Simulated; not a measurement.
Input (RI-MP2/cc-pVQZ):
A basis named .json is the Basis Set Exchange file of that set.

Input:
```yaml
crystal:
  periodic: [false, false, false]
  atoms:
    - {symbol: C, position_ang: [-2.01841049, -0.14915554, 0.27296694]}
    - {symbol: C, position_ang: [-0.77198483, 0.03139212, 0.05420311]}
    - {symbol: C, position_ang: [0.55209102, 0.04112125, -0.07484739]}
    - {symbol: C, position_ang: [1.76745567, 0.06286254, -0.20057397]}
    - {symbol: H, position_ang: [2.82509178, 0.08267773, -0.31049218]}
basis:
  gaussian:
    orbitals: cc-pVQZ
    fitting: {mean_field: def2-universal-jkfit, correlation: cc-pVQZ-RIFIT.json}
magnetization: {spin_polarized: true, initial_magnetization: 1}
correlation: {method: mp2, electrons: outside_noble_gas}
```

End of the output:

```
integrals: 0.23 GiB planned
318 factors; integrals over basis functions are off by at most 2.4e0 eV
mean field: 0.57 GiB planned
mean field evaluation 1: about -4130.6584 eV, gradient 1.7e1 eV
mean field evaluation 2: about -4132.5135 eV, gradient 6.6e0 eV
mean field evaluation 4: about -4132.9595 eV, gradient 1.6e0 eV
mean field evaluation 8: about -4133.0556 eV, gradient 4.3e-1 eV
mean field evaluation 16: about -4133.1621 eV, gradient 2.1e-5 eV
mean field evaluation 32: about -4132.9802 eV, gradient 4.3e-1 eV
mean field evaluation 64: about -4133.1510 eV, gradient 4.9e-2 eV
mean field evaluation 96: about -4132.9517 eV, gradient 6.8e-1 eV
mean field evaluation 128: about -4132.9442 eV, gradient 1.3e0 eV
mean field evaluation 160: about -4133.1580 eV, gradient 2.7e-1 eV
mean field -4133.29253517 eV, -151.8956990213 hartree, gradient 2.9e-6 eV, S^2 2.000225; 18 other end points of the search recorded, 0 dependent functions left out
4 core orbitals not correlated
583 factors; their error is unknown
reference -4133.29253517 eV, -151.8956990213 hartree; 9, 8 occupied and 237, 238 virtual orbitals, 583 factors
second order -13.76330692 eV of doubles, -0.00000000 eV of singles
Total energy: -4147.05584209 eV, -152.4014912215 hartree
```

It need not be the lowest isomer of its formula.

The determinant is spin-contaminated: <S^2> is 2.00 against 0.75 for a pure state.
